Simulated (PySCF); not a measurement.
Ligand exchange on a metal centre used in film growth or etching (Mo Cl-NH2). Gas-phase values, no solvent. One relaxed conformer stands for each flexible species; it need not be the lowest.

Method: B3LYP-D3(BJ)/def2-TZVP // TPSS-D3(BJ)/def2-SVP in PySCF. B3LYP has the VWN-RPA correlation part, as in Gaussian. 

```csv
species,mean distance from the central atom to its bonded neighbours (Å),charge on the central atom (Mulliken) (e)
0 of 6 Cl replaced by NH2 ([Mo(Cl)6]),?,0.92
1 of 6 Cl replaced by NH2,?,0.98
2 of 6 Cl replaced by NH2 ([Mo(Cl)4(NH2)2]),2.215,1.08
3 of 6 Cl replaced by NH2,2.163,1.24
4 of 6 Cl replaced by NH2,2.116,?
5 of 6 Cl replaced by NH2 ([Mo(Cl)(NH2)5]),2.061,1.62
6 of 6 Cl replaced by NH2 ([Mo(NH2)6]),2.002,1.94
```

### Question
Some entries are withheld; supply them.

### Answer

- 0 of 6 Cl replaced by NH2 ([Mo(Cl)6]), mean distance from the central atom to its bonded neighbours (Å): 2.314
- 1 of 6 Cl replaced by NH2, mean distance from the central atom to its bonded neighbours (Å): 2.265
- 4 of 6 Cl replaced by NH2, charge on the central atom (Mulliken) (e): 1.40
